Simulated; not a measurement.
`B[SiH2][SiH](C)N`, relaxed with RKS PBE-D4/def2-SVP in the Gaussian-basis code of the program from a rough embedded geometry. The force threshold is 0.03 eV/Å; the program also tests the step.

Total charge 0; spin multiplicity 1.

Start:

```xyz
15

B    -1.267   -0.037   -1.893
Si    0.570    0.011   -1.479
Si    0.772   -0.117    0.733
C    -0.038    1.290    1.570
N     0.118   -1.659    1.347
H    -1.719   -0.968   -2.606
H    -2.029    0.731   -1.483
H     1.165    1.256   -1.940
H     1.305   -1.122   -2.146
H     2.248   -0.037    1.067
H     0.322    2.274    1.140
H    -1.152    1.248    1.266
H    -0.030    1.230    2.614
H     0.609   -2.427    0.786
H    -0.872   -1.673    1.023
```

```
         step  energy (eV)  largest force (eV/Å)  largest move (Å)
            1  -19100.3432                 3.413             0.000
            2  -19100.9194                 1.077             0.191
            3  -19101.0089                 0.527             0.192
            4  -19101.0610                 0.286             0.200
            5  -19101.0710                 0.186             0.200
            6  -19101.0838                 0.075             0.142
            7  -19101.0875                 0.032             0.083
            8  -19101.0890                 0.143             0.140
 9 (rejected)  -19101.0886                 0.366             0.064
           10  -19101.0914                 0.023             0.032
           11  -19101.0924                 0.052             0.074
12 (rejected)  -19101.0847                 0.282             0.147
           13  -19101.0931                 0.008             0.029
           14  -19101.0934                 0.021             0.055
```

End:

```xyz
15

B    -1.300    0.122   -1.918
Si    0.659    0.059   -1.714
Si    0.757   -0.158    0.691
C    -0.223    1.240    1.494
N     0.193   -1.702    1.300
H    -1.959   -0.904   -1.892
H    -1.904    1.179   -1.885
H     1.433    1.297   -2.095
H     1.369   -1.160   -2.249
H     2.219   -0.082    1.057
H     0.118    2.225    1.115
H    -1.305    1.149    1.266
H    -0.096    1.219    2.595
H     0.809   -2.508    1.157
H    -0.770   -1.976    1.079
```

Hardware: 4 threads of an AMD EPYC 9R45 on a shared host. Wall time 8.5 s, peak host memory 0.2 GiB.
